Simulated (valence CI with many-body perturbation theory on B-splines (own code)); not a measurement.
**Level structure of Ra⁴⁷⁺**

Method: relativistic CI+MBPT: five valence electrons over a frozen Dirac-Fock core [Kr], a basis of 7 s, 7 p, 8 d, 6 f, 4 g, 1 h functions for each j, with the one-electron correlation potential Σ1, the two-electron term Σ2, the three-electron term Σ3, Breit, model QED; selected CI, second order for the rest (own B-spline code, finite nucleus).

The last digits are not significant, and no measured levels were compared; by estimate large intervals hold to a few tenths of a per cent, small ones and those within an open d or f shell to about a per cent. The list stops below the first excitations out of the core. Only levels of the ground parity were solved; by the run's estimate the other parity begins above the list, which can be wrong where configurations are misplaced.

Levels 1 to 36 of 36, with energies above the lowest level, (4d3/2^4 4d5/2) J=5/2. "Leading %" is the weight of the configuration and term that name the level; weights of strongly mixed levels are sums over their largest components and can fall short. In the jj column 3d3/2^4 stands for four electrons in 3d with j = 3/2. Lifetimes count E1, E2, E3, M1 and M2 decay at the calculated energies, and are blank where another channel may lead or the interval is too uncertain; long ones can be off by a factor of two.

| No. | Configuration | Term | J | E (cm⁻¹) | Leading % | g | Leading jj | Lifetime |
| --- | --- | --- | --- | --- | --- | --- | --- | --- |
| 1 | 4d5 | 2D | 5/2 | 0 | 26 | 1.258 | 4d3/2^4 4d5/2 (98 %) |  |
| 2 | 4d5 | 6S | 5/2 | 311050 | 33 | 1.333 | 4d3/2^3 4d5/2^2 (96 %) | 1.06 μs |
| 3 | 4d5 | 4G | 7/2 | 357460 | 31 | 1.170 | 4d3/2^3 4d5/2^2 (99 %) | 2.26 μs |
| 4 | 4d5 | 4D | 3/2 | 363970 | 38 | 1.138 | 4d3/2^3 4d5/2^2 (99 %) | 1.06 μs |
| 5 | 4d5 | 2H | 11/2 | 367310 | 45 | 1.098 | 4d3/2^3 4d5/2^2 (99 %) |  |
| 6 | 4d5 | 2G | 9/2 | 386250 | 34 | 1.133 | 4d3/2^3 4d5/2^2 (98 %) | 1.70 ms |
| 7 | 4d5 | 2D | 5/2 | 400510 | 37 | 1.126 | 4d3/2^3 4d5/2^2 (97 %) | 55.5 μs |
| 8 | 4d5 | 4P | 1/2 | 415650 | 37 | 1.749 | 4d3/2^3 4d5/2^2 (95 %) | 269 μs |
| 9 | 4d5 | 2F | 7/2 | 416930 | 40 | 1.065 | 4d3/2^3 4d5/2^2 (99 %) | 48.0 μs |
| 10 | 4d5 | 2D | 3/2 | 487530 | 64 | 0.803 | 4d3/2^3 4d5/2^2 (95 %) | 13.0 μs |
| 11 | 4d5 | 6S | 5/2 | 663690 | 37 | 1.331 | 4d3/2^2 4d5/2^3 (96 %) | 531 ns |
| 12 | 4d5 | 4D | 7/2 | 699790 | 52 | 1.212 | 4d3/2^2 4d5/2^3 (99 %) | 930 ns |
| 13 | 4d5 | 4G | 11/2 | 705750 | 50 | 1.095 | 4d3/2^2 4d5/2^3 (99 %) | 1.38 μs |
| 14 | 4d5 | 4G | 9/2 | 711610 | 64 | 1.145 | 4d3/2^2 4d5/2^3 (98 %) | 1.39 μs |
| 15 | 4d5 | 4D | 1/2 | 726660 | 78 | 0.435 | 4d3/2^2 4d5/2^3 (98 %) | 743 ns |
| 16 | 4d5 | 2I | 13/2 | 729700 | 100 | 1.070 | 4d3/2^2 4d5/2^3 (100 %) | 6.94 μs |
| 17 | 4d5 | 4P | 3/2 | 735150 | 53 | 1.164 | 4d3/2^2 4d5/2^3 (98 %) | 555 ns |
| 18 | 4d5 | 2F | 5/2 | 738410 | 42 | 1.020 | 4d3/2^2 4d5/2^3 (98 %) | 987 ns |
| 19 | 4d5 | 2H | 9/2 | 763050 | 52 | 1.105 | 4d3/2^2 4d5/2^3 (100 %) | 861 ns |
| 20 | 4d5 | 2G | 7/2 | 770980 | 61 | 0.985 | 4d3/2^2 4d5/2^3 (99 %) | 2.77 μs |
| 21 | 4d5 | 4F | 5/2 | 776550 | 65 | 1.053 | 4d3/2^2 4d5/2^3 (99 %) | 804 ns |
| 22 | 4d5 | 2D | 3/2 | 777500 | 82 | 0.864 | 4d3/2^2 4d5/2^3 (95 %) | 2.07 μs |
| 23 | 4d5 | 4P | 1/2 | 801930 | 48 | 1.749 | 4d3/2^2 4d5/2^3 (92 %) | 1.12 μs |
| 24 | 4d5 | 2G | 7/2 | 805560 | 48 | 1.032 | 4d3/2^2 4d5/2^3 (98 %) | 1.61 μs |
| 25 | 4d5 | 2G | 9/2 | 839020 | 80 | 1.104 | 4d3/2^2 4d5/2^3 (98 %) | 2.93 μs |
| 26 | 4d5 | 2P | 3/2 | 893280 | 74 | 1.183 | 4d3/2^2 4d5/2^3 (98 %) | 2.81 μs |
| 27 | 4d5 | 2D | 5/2 | 911800 | 81 | 1.180 | 4d3/2^2 4d5/2^3 (97 %) | 1.71 μs |
| 28 | 4d5 | 4P | 5/2 | 1060400 | 34 | 1.252 | 4d3/2 4d5/2^4 (97 %) | 355 ns |
| 29 | 4d5 | 2F | 7/2 | 1098200 | 28 | 1.184 | 4d3/2 4d5/2^4 (99 %) | 516 ns |
| 30 | 4d5 | 4D | 3/2 | 1108100 | 32 | 1.013 | 4d3/2 4d5/2^4 (99 %) | 416 ns |
| 31 | 4d5 | 2H | 11/2 | 1108700 | 54 | 1.075 | 4d3/2 4d5/2^4 (99 %) | 663 ns |
| 32 | 4d5 | 2G | 9/2 | 1132400 | 50 | 1.118 | 4d3/2 4d5/2^4 (98 %) | 726 ns |
| 33 | 4d5 | 2D | 5/2 | 1149500 | 57 | 1.110 | 4d3/2 4d5/2^4 (97 %) | 659 ns |
| 34 | 4d5 | 2G | 7/2 | 1162500 | 49 | 1.021 | 4d3/2 4d5/2^4 (98 %) | 719 ns |
| 35 | 4d5 | 2P | 1/2 | 1185500 | 43 | 1.378 | 4d3/2 4d5/2^4 (95 %) | 709 ns |
| 36 | 4d5 | 2D | 3/2 | 1251900 | 74 | 0.855 | 4d3/2 4d5/2^4 (97 %) | 568 ns |

The ionisation energy to 4d4 3P_0 of the next ion comes out as 2545.5 eV (NIST: 2544 ± 4 eV (theoretical)). All 36 levels together are meant to be complete up to 1374800 cm⁻¹.

Run time: the calculation behind this took 2.3 min (wall time) on one thread of AMD EPYC 9R45 (Zen 5). The host was shared with other jobs.
